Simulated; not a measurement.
Species: F II. Configuration: [He] 2s1.5 2p4.5 (fractional occupations, a model configuration). Calculated with a radial shooting solver on a logarithmic mesh with Libxc functionals: scalar-relativistic Kohn-Sham, Wu-Cohen GGA, spin-polarised, spherical densities, finite nucleus; open shells are filled with parallel spins first; Fermi nuclear charge, rms radius 2.8976 fm.

Normalised radial functions P(r) = r R(r), r in bohr:

```
   r/bohr * 2p up, o 2p down (the largest magnitude, 0.971, reaches the edge; | marks zero, & curves that meet)
 0.005566 &
 0.006853 &
 0.008437 &
  0.01039 &
  0.01279 &
  0.01575 &
  0.01939 &
  0.02387 |&
  0.02916 |&
   0.0359 |&
   0.0442 | &
  0.05441 |  &
    0.067 |   &
  0.08249 |     &
   0.1016 |        &
    0.125 |           &
    0.154 |               &
   0.1895 |                    o*
   0.2334 |                          o*
   0.2873 |                                 o*
   0.3538 |                                        o*
   0.4356 |                                              o*
   0.5363 |                                                  o *
   0.6603 |                                                     o*
   0.8064 |                                                    o*
   0.9929 |                                               o*
    1.222 |                                        &
    1.505 |                               *o
    1.853 |                     *o
    2.282 |            * o
    2.809 |      *o
    3.459 |  *o
```

2p up: eigenvalue -30.009 eV, 0 radial nodes, <r> = 0.967 bohr, 90 % of the charge inside 1.65 bohr. 2p down: eigenvalue -26.022 eV, 0 radial nodes, <r> = 1.01 bohr, 90 % of the charge inside 1.74 bohr.

The calculation behind this took 0.09 s on one thread (processor not recorded).
